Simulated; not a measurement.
All-electron atom: Hf27+ in [Kr] 4d9. Method: scalar-relativistic Kohn-Sham, PBEsol, spin-unpolarised, spherical densities, point nucleus; computed with a radial shooting solver on a logarithmic mesh with Libxc functionals.

Normalised radial functions P(r) = r R(r), r in bohr:

r              4s
0.002346   0.2847
0.003006   0.3321
0.003821   0.3790
0.004897   0.4242
0.006225   0.4585
0.007978   0.4743
0.01014    0.4581
0.013      0.3931
0.01652    0.2692
0.02117    0.0700
0.02691   -0.1828
0.03449   -0.4661
0.04384   -0.6843
0.05618   -0.7370
0.07142   -0.5170
0.09153    0.0081
0.1164     0.6453
0.1479     1.0679
0.1895     0.8918
0.241      0.0423
0.3088    -1.1008
0.3925    -1.7689
0.503     -1.6230
0.6395    -0.9696
0.8195    -0.3584
1.042     -0.0814
1.335     -0.0091

4s: eigenvalue -1358.1 eV, 3 radial nodes at r = 0.0227, 0.0912, 0.243 bohr, <r> = 0.441 bohr, 90 % of the charge inside 0.626 bohr.

Run time: the run behind this took 0.11 s of wall time on one thread (processor not recorded).
